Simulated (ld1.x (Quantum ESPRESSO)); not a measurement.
**Building the RRKJ potential for Cf (Z = 98) (PBEsol, scalar-relativistic).**

```json
{"Element": "californium", "Generator": "ld1.x (Quantum ESPRESSO) 7.5", "Type": "norm-conserving RRKJ (Kleinman–Bylander form)", "Functional": "PBEsol", "Relativity": "scalar-relativistic", "Frozen core": "[Xe] 4f14 5d10 5f9", "Valence charge": "11", "Reference configuration": "6s2 6p6 6d1.5 7s1.5 7p0", "Partial waves": "6s (bound): rc 1.55 bohr; 6p (bound): rc 2.00 bohr; 6d (bound): rc 3.15 bohr", "Local potential": "all-electron potential smoothed inside 1.65 bohr (lloc = -1)", "Core correction": "Bessel-smoothed model core, default radius (core density twice the valence density)", "rho0": "0.02"}
```

Occupied shells without a wave of their own: 7s. They enter only through the test configuration that unscreens the potential, and ld1.x also counts them in the model core charge.

All-electron outer shells of the reference configuration (PBEsol, scalar-relativistic, ld1.x):

| shell | level (eV) | outermost node (bohr) | outermost maximum (bohr) |
| --- | --- | --- | --- |
| 5d | -131.25 | 0.39 | 0.71 |
| 6s | -59.81 | 0.69 | 1.18 |
| 6p | -26.80 | 0.79 | 1.42 |
| 5f | -7.96 | 0.38 | 0.86 |
| 7s | -4.61 | 1.54 | 3.17 |
| 6d | -1.66 | 0.94 | 2.20 |
| 7p | -1.05 | 2.00 | 4.78 |

**Question.** Is a potential produced?

**Answer.** No. ld1.x (Quantum ESPRESSO) 7.5 stopped with "run_pseudo: Errors in PS-KS equation": the pseudo-atom solver did not find the valence states with the expected number of nodes, which is the usual sign of a ghost state. Before that it printed "Warning: n=1, l=0 expected 0 nodes, found 1".

The calculation behind this lasted 1 s of wall time on one thread (processor not recorded).
